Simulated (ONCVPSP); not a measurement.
**Building the ONCV potential for californium (Cf) (PBE, scalar-relativistic).**

| Property | Result |
| --- | --- |
| Element | californium |
| Generator | ONCVPSP 4.0.1 |
| Type | optimised norm-conserving Vanderbilt (ONCV) |
| Functional | PBE |
| Relativity | scalar-relativistic |
| Frozen core | [Xe] 4f14 5d10 |
| Valence charge | 20 |
| Reference configuration | 5f10 6s2 6p6 7s2 |
| Partial waves | 6s+7s: rc 2.25 bohr, ncon 5, nbas 10, qcut 6.1 1/bohr, 3 projectors, debl 3 Ha; 6p: rc 2.05 bohr, ncon 4, nbas 8, qcut 7.3 1/bohr, 2 projectors, debl 0.7 Ha; d scattering state at 0.19 Ha: rc 1.95 bohr, ncon 4, nbas 8, qcut 4.8 1/bohr, 1 projector; 5f: rc 1.35 bohr, ncon 5, nbas 10, qcut 11.6 1/bohr, 1 projector |
| Local potential | polynomial inside 1.10 bohr (lpopt 5, dvloc0 0 Ha) |
| Core correction | Teter function, fcfact 4, rcfact 1.35 |

In the p channel the program set the typed energies aside and used -0.887, 0.250 Ha. In the d channel the program set the typed energies aside and used 0.050 Ha.

What the tests gave:

```
Cutoffs needed             : 59 Ha and 68 Ha (the cutoffs (Ha) at which the residual kinetic energy of the hardest occupied pseudo-wave falls to 1 and 0.1 mHa per electron)
Ghost test                 : ghosts flagged at negative energy: s at -163.0 eV, p at -32.6 eV; GHOST(+) flagged for d at 6.4 eV; a true bound ghost makes a file unfit for plane-wave use
Largest excitation error   : +27 meV (all-electron minus pseudo) for 5f9 6s2 6p6 6d1 7s1, out of 4 test configurations
rms error of d²Exc/dni dnj : 4.12 mHa without and 1.43 mHa with the model core
```

Generation and tests took about 5.2 s on one core of a shared server CPU.
